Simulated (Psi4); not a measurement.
A run for Psi4: SAPT0/jun-cc-pV(D+d)Z on C2H7ClO (HCl with dimethyl ether), monomers pushed together from the relaxed complex to an H···O contact of 1.55 Å.

```
memory 2025 MB

molecule dimer {
0 1
Cl   -0.17401669   -0.02806795    0.46864118
H    -0.20298857    0.22866111    1.76144123
--
0 1
C    -1.10441719   -0.54532714    3.86232169
O    -0.18814655    0.38380339    3.30105488
C     1.14188045    0.20345830    3.76617834
H    -1.15288742   -0.42662778    4.94918053
H    -0.81539652   -1.57460345    3.62432404
H    -2.08018803   -0.33480340    3.42997337
H     1.19290061    0.35473894    4.84886872
H     1.76013713    0.94579032    3.26610152
H     1.50998993   -0.79932089    3.52427514
units angstrom
symmetry c1
no_reorient
no_com
}

set {
  basis jun-cc-pV(D+d)Z
  scf_type df
  freeze_core true
}

energy('sapt0')
```

Program output:

```
[...]
==> Input File <==

--------------------------------------------------------------------------
memory 2025 MB

molecule dimer {
0 1
Cl   -0.17401669   -0.02806795    0.46864118
H    -0.20298857    0.22866111    1.76144123
--
0 1
C    -1.10441719   -0.54532714    3.86232169
O    -0.18814655    0.38380339    3.30105488
C     1.14188045    0.20345830    3.76617834
H    -1.15288742   -0.42662778    4.94918053
H    -0.81539652   -1.57460345    3.62432404
H    -2.08018803   -0.33480340    3.42997337
H     1.19290061    0.35473894    4.84886872
H     1.76013713    0.94579032    3.26610152
H     1.50998993   -0.79932089    3.52427514
units angstrom
symmetry c1
no_reorient
no_com
}

set {
  basis jun-cc-pV(D+d)Z
  scf_type df
  freeze_core true
}

energy('sapt0')
--------------------------------------------------------------------------


   => Loading Basis Set <=

    Name: JUN-CC-PV(D+D)Z
    Role: ORBITAL
    Keyword: BASIS
    atoms 1       entry CL         line   764 file jun-cc-pv_dpd_z.gbs
    atoms 2, 6-11 entry H          line    60 file jun-cc-pv_dpd_z.gbs
    atoms 3, 5    entry C          line   188 file jun-cc-pv_dpd_z.gbs
    atoms 4       entry O          line   256 file jun-cc-pv_dpd_z.gbs

   => Loading Basis Set <=

    Name: JUN-CC-PV(D+D)Z
    Role: ORBITAL
    Keyword: BASIS
    atoms 1       entry CL         line   764 file jun-cc-pv_dpd_z.gbs
    atoms 2, 6-11 entry H          line    60 file jun-cc-pv_dpd_z.gbs
    atoms 3, 5    entry C          line   188 file jun-cc-pv_dpd_z.gbs
    atoms 4       entry O          line   256 file jun-cc-pv_dpd_z.gbs


  //>>>>>>>>>>>>>>>>>>>>>>>>>>>>>>>>>>>//
  //              Dimer HF             //
  //<<<<<<<<<<<<<<<<<<<<<<<<<<<<<<<<<<<//

   => Libint2 <=

    Primary   basis highest AM E, G, H:  7, 6, 3
    Auxiliary basis highest AM E, G, H:  7, 7, 4
    Onebody   basis highest AM E, G, H:  -, -, -
    Solid Harmonics ordering:            Gaussian


   => Loading Basis Set <=

    Name: JUN-CC-PV(D+D)Z
    Role: ORBITAL
    Keyword: BASIS
    atoms 1       entry CL         line   764 file jun-cc-pv_dpd_z.gbs
    atoms 2, 6-11 entry H          line    60 file jun-cc-pv_dpd_z.gbs
    atoms 3, 5    entry C          line   188 file jun-cc-pv_dpd_z.gbs
    atoms 4       entry O          line   256 file jun-cc-pv_dpd_z.gbs


         ---------------------------------------------------------
                                   SCF
               by Justin Turney, Rob Parrish, Andy Simmonett
                          and Daniel G. A. Smith
                              RHF Reference
                        1 Threads,   1931 MiB Core
         ---------------------------------------------------------

  ==> Geometry <==

    Molecular point group: c1
    Full point group: C1

    Geometry (in Angstrom), charge = 0, multiplicity = 1:

       Center              X                  Y                   Z               Mass
    ------------   -----------------  -----------------  -----------------  -----------------
         CL          -0.174016690000    -0.028067950000     0.468641180000    34.968852682000
         H           -0.202988570000     0.228661110000     1.761441230000     1.007825032230
         C           -1.104417190000    -0.545327140000     3.862321690000    12.000000000000
         O           -0.188146550000     0.383803390000     3.301054880000    15.994914619570
         C            1.141880450000     0.203458300000     3.766178340000    12.000000000000
         H           -1.152887420000    -0.426627780000     4.949180530000     1.007825032230
         H           -0.815396520000    -1.574603450000     3.624324040000     1.007825032230
         H           -2.080188030000    -0.334803400000     3.429973370000     1.007825032230
         H            1.192900610000     0.354738940000     4.848868720000     1.007825032230
         H            1.760137130000     0.945790320000     3.266101520000     1.007825032230
         H            1.509989930000    -0.799320890000     3.524275140000     1.007825032230

  Running in c1 symmetry.

  Rotational constants: A =      0.30159  B =      0.02641  C =      0.02478 [cm^-1]
  Rotational constants: A =   9041.34034  B =    791.77874  C =    742.93666 [MHz]
  Nuclear repulsion =  166.388375207057578

  Charge       = 0
  Multiplicity = 1
  Electrons    = 44
  Nalpha       = 22
  Nbeta        = 22

  ==> Algorithm <==

  SCF Algorithm Type is DF.
  DIIS enabled.
  MOM disabled.
  Fractional occupation disabled.
  Guess Type is SAD.
  Energy threshold   = 1.00e-08
  Density threshold  = 1.00e-08
  Integral threshold = 1.00e-12

  ==> Primary Basis <==

  Basis Set: JUN-CC-PV(D+D)Z
    Blend: JUN-CC-PV(D+D)Z
    Number of shells: 56
    Number of basis functions: 116
    Number of Cartesian functions: 121
    Spherical Harmonics?: true
    Max angular momentum: 2

   => Loading Basis Set <=

    Name: (JUN-CC-PV(D+D)Z AUX)
    Role: JKFIT
    Keyword: DF_BASIS_SCF
    atoms 1       entry CL         
[...]
               -374.7738685960387102
    Two-Electron Energy =                 137.1359643037192484
    Total Energy =                       -154.0818644300218523

Computation Completed


Properties will be evaluated at   0.000000,   0.000000,   0.000000 [a0]

Properties computed using the SCF density matrix


 Multipole Moments:

 ------------------------------------------------------------------------------------
     Multipole            Electronic (a.u.)      Nuclear  (a.u.)        Total (a.u.)
 ------------------------------------------------------------------------------------

 L = 1.  Multiply by 2.5417464519 to convert [e a0] to [Debye]
 Dipole X            :          1.8047423           -1.6361951            0.1685473
 Dipole Y            :          1.0881671           -1.5412836           -0.4531165
 Dipole Z            :       -180.6681844          181.0776439            0.4094595
 Magnitude           :                                                    0.6335454

 ------------------------------------------------------------------------------------

  Constructing Basis Sets for SAPT...

   => Loading Basis Set <=

    Name: (JUN-CC-PV(D+D)Z AUX)
    Role: RIFIT
    Keyword: DF_BASIS_SAPT
    atoms 1       entry CL         line   544 file jun-cc-pvdz-ri.gbs
    atoms 2, 6-11 entry H          line    30 file jun-cc-pvdz-ri.gbs
    atoms 3, 5    entry C          line   100 file jun-cc-pvdz-ri.gbs
    atoms 4       entry O          line   188 file jun-cc-pvdz-ri.gbs

   => Loading Basis Set <=

    Name: (JUN-CC-PV(D+D)Z AUX)
    Role: JKFIT
    Keyword: DF_BASIS_ELST
    atoms 1       entry CL         line   746 file jun-cc-pvdz-jkfit.gbs
    atoms 2, 6-11 entry H          line    70 file jun-cc-pvdz-jkfit.gbs
    atoms 3, 5    entry C          line   146 file jun-cc-pvdz-jkfit.gbs
    atoms 4       entry O          line   258 file jun-cc-pvdz-jkfit.gbs


  //>>>>>>>>>>>>>>>>>>>>>>>>>>>>>>>>>>>//
  //               SAPT0               //
  //<<<<<<<<<<<<<<<<<<<<<<<<<<<<<<<<<<<//



        SAPT0
    Ed Hohenstein
     6 June 2009

      Orbital Information
  --------------------------
    NSO        =       116
    NMO        =       116
    NRI        =       378
    NRI (Elst) =       519
    NOCC A     =         9
    NOCC B     =        13
    FOCC A     =         5
    FOCC B     =         3
    NVIR A     =       107
    NVIR B     =       103

    Elst10,r            =    -0.036383071838 [Eh]
    Exch10              =     0.055817410739 [Eh]
    Exch10 (S^2)        =     0.053987982480 [Eh]

    Maxiter = 50
    CPHF R converge = 1.000000E-08

    Iter     Energy [mEh]          dE [mEh]         Residual      Time [s]
       1     -10.45408772      10.454087717     1.500302e-02             0
       2     -12.29927187       1.845184155     4.020385e-03             0
       3     -12.40097462       0.101702748     6.467871e-04             0
       4     -12.36886107      -0.032113553     1.750484e-04             0
       5     -12.37231950       0.003458433     5.730845e-05             0
       6     -12.37349977       0.001180269     1.494517e-05             0
       7     -12.37309590      -0.000403872     2.506228e-06             0
       8     -12.37313722       0.000041322     3.657566e-07             0
       9     -12.37313511      -0.000002110     1.128120e-07             0
      10     -12.37313457      -0.000000542     2.230870e-08             0
      11     -12.37313477       0.000000206     3.021473e-09             0

    CHF Iterations converged

    Maxiter = 50
    CPHF R converge = 1.000000E-08

    Iter     Energy [mEh]          dE [mEh]         Residual      Time [s]
       1     -12.42736996      12.427369959     2.284118e-02             0
       2     -15.85424385       3.426873892     8.703295e-03             0
       3     -16.17531982       0.321075967     2.715367e-03             0
       4     -16.10637594      -0.068943876     7.073033e-04             0
       5     -16.08001227      -0.026363668     1.412283e-04             0
       6     -16.08481030       0.004798031     3.759514e-05             0
       7     -16.08551520       0.000704901     9.715781e-06             0
       8     -16.08523447      -0.000280730     1.778021e-06             0
       9     -16.08525047       0.000016000     3.941125e-07             0
      10     -16.08525334       0.000002862     7.398012e-08             1
      11     -16.08525244      -0.000000896     1.410477e-08             1
      12     -16.08525243      -0.000000006     2.451231e-09             1

    CHF Iterations converged

    Ind20,r (A<-B)      =    -0.012373134773 [Eh]
    Ind20,r (B<-A)      =    -0.016085252435 [Eh]
    Ind20,r             =    -0.028458387208 [Eh]
    Exch-Ind20,r (A<-B) =     0.010549010599 [Eh]
    Exch-Ind20,r (B<-A) =     0.007559688785 [Eh]
    Exch-Ind20,r        =     0.018108699384 [Eh]
    Disp20              =    -0.012022816391 [Eh]
    Disp20 (SS)         =    -0.006011408196 [Eh]
    Disp20 (OS)         =    -0.006011408196 [Eh]
    Exch-Disp20         =     0.002761825949 [Eh]
    Exch-Disp20 (SS)    =     0.001541497380 [Eh]
    Exch-Disp20 (OS)    =     0.001220328569 [Eh]

    SAPT Results
  --------------------------------------------------------------------------------------------------------
    Electrostatics                -36.38307184 [mEh]     -22.83072226 [kcal/mol]     -95.52374195 [kJ/mol]
      Elst10,r                    -36.38307184 [mEh]     -22.83072226 [kcal/mol]     -95.52374195 [kJ/mol]

    Exchange                       55.81741074 [mEh]      35.02595404 [kcal/mol]     146.54859170 [kJ/mol]
      Exch10                       55.81741074 [mEh]      35.02595404 [kcal/mol]     146.54859170 [kJ/mol]
      Exch10(S^2)                  53.98798248 [mEh]      33.87797048 [kcal/mol]     141.74542847 [kJ/mol]

    Induction                     -21.84004897 [mEh]     -13.70483763 [kcal/mol]     -57.34104066 [kJ/mol]
      Ind20,r                     -28.45838721 [mEh]     -17.85790758 [kcal/mol]     -74.71748532 [kJ/mol]
      Exch-Ind20,r                 18.10869938 [mEh]      11.36338042 [kcal/mol]      47.54438368 [kJ/mol]
      delta HF,r (2)              -11.49036114 [mEh]      -7.21031047 [kcal/mol]     -30.16793903 [kJ/mol]

    Dispersion                     -9.26099044 [mEh]      -5.81135924 [kcal/mol]     -24.31472706 [kJ/mol]
      Disp20                      -12.02281639 [mEh]      -7.54443119 [kcal/mol]     -31.56590009 [kJ/mol]
      Exch-Disp20                   2.76182595 [mEh]       1.73307195 [kcal/mol]       7.25117303 [kJ/mol]
      Disp20 (SS)                  -6.01140820 [mEh]      -3.77221559 [kcal/mol]     -15.78295004 [kJ/mol]
      Disp20 (OS)                  -6.01140820 [mEh]      -3.77221559 [kcal/mol]     -15.78295004 [kJ/mol]
      Exch-Disp20 (SS)              1.54149738 [mEh]       0.96730421 [kcal/mol]       4.04720081 [kJ/mol]
      Exch-Disp20 (OS)              1.22032857 [mEh]       0.76576774 [kcal/mol]       3.20397222 [kJ/mol]

  Total HF                         -2.40571007 [mEh]      -1.50960586 [kcal/mol]      -6.31619091 [kJ/mol]
  Total SAPT0                     -11.66670051 [mEh]      -7.32096510 [kcal/mol]     -30.63091797 [kJ/mol]

  Special recipe for scaled SAPT0 (see Manual):
    Electrostatics sSAPT0         -36.38307184 [mEh]     -22.83072226 [kcal/mol]     -95.52374195 [kJ/mol]
    Exchange sSAPT0                55.81741074 [mEh]      35.02595404 [kcal/mol]     146.54859170 [kJ/mol]
    Induction sSAPT0              -19.93607882 [mEh]     -12.51007833 [kcal/mol]     -52.34216772 [kJ/mol]
    Dispersion sSAPT0              -8.97060878 [mEh]      -5.62914200 [kcal/mol]     -23.55233012 [kJ/mol]
  Total sSAPT0                     -9.47234870 [mEh]      -5.94398855 [kcal/mol]     -24.86964808 [kJ/mol]
  --------------------------------------------------------------------------------------------------------



*** Psi4 exiting successfully. Buy a developer a beer!
```

The run finished.

Cost: around 15 core-seconds (rough).
